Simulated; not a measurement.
Consider the silylene formation by 1,1-elimination: `CO[SiH](C)O[Si](O)(O)O` → `CO[Si](O)(O)O` + `CO[SiH]`.

Computed with an electronic-structure code on PBE0-D4/def2-TZVP structures; ΔE is electronic, products minus reactants. CCSD(T)/CBS adds triple-zeta CCSD(T) − MP2 to the extrapolated MP2 energy (def2 sets, frozen cores). Functionals use def2-TZVPP. One conformer a species, not always the lowest.

```csv
level,ΔE (kJ/mol)
revPBE-D4,397.0
CAM-B3LYP-D4,425.5
BLYP,367.3
PBE0,414.2
r2SCAN0,444.6
BHLYP,421.4
CCSD(T)/def2-SVP,387.1
HF/CBS(def2),421.6
```

(1) What does CCSD(T)/CBS give? (Estimate.)

Largest T1 diagnostic among the species: 0.015.

Answers

(1) Computed: +427.1 kJ/mol. The listed levels differ from it by -30.1, -1.6, -59.8, -12.9, 17.5, -5.7, -40.0, -5.5 kJ/mol.

At CCSD(T), def2-SVP lies −40.1 kJ/mol from the extrapolated value and def2-TZVPP −8.3 kJ/mol. From BLYP to BHLYP (50 % exact exchange), in def2-TZVPP and without D4, ΔE moves by +54.1 kJ/mol. The D4 term adds +19.3 kJ/mol with B3LYP and +11.5 kJ/mol with PBE0; it sums over pairs of atoms, weighted by their polarisabilities, and B3LYP, whose exchange is more repulsive, gets the larger term.

B3LYP here is the variant with VWN-RPA as its local correlation; programs differ in this.

CCSD(T)/CBS has its own doubt, a few kJ/mol and more with outer-core shells, so smaller differences from it don't rank the levels.

Wall-clock times of runs on species here (7 to 19 atoms): revPBE-D4/def2-TZVPP single point (3 runs), 1.1 to 4.7 s each on 2 to 6 threads, plus one NVIDIA H100 GPU for one of the runs; PBE0-D4/def2-TZVP vibrational analysis (2 runs), 39 s to 3.2 min each on 2 to 4 threads. The processor was Arm Neoverse V2 (where recorded). Some hosts and some GPUs were shared, and the program was a development build.
